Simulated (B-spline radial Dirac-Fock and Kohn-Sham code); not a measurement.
Calculated with a radial finite-basis atomic code, using multi-electron Dirac-Fock with separately optimised hole states, Breit and Lamb-shift corrections added in first order. Free atoms and ions in their tabulated ground configurations, energies from the vacuum level.

**Question.** Order these levels by binding energy, lowest first.
A. Os⁷⁺ 4p3/2
B. Pu⁵⁺ 5p1/2
C. Cl⁴⁺ 2s
D. Th⁷⁺ 4f7/2
E. U⁴⁺ 5s
F. Te³⁺ 3d3/2

**Answer.** C (349.4 eV), B (355.9 eV), E (374.8 eV), D (426.2 eV), A (589.6 eV), F (625.2 eV).
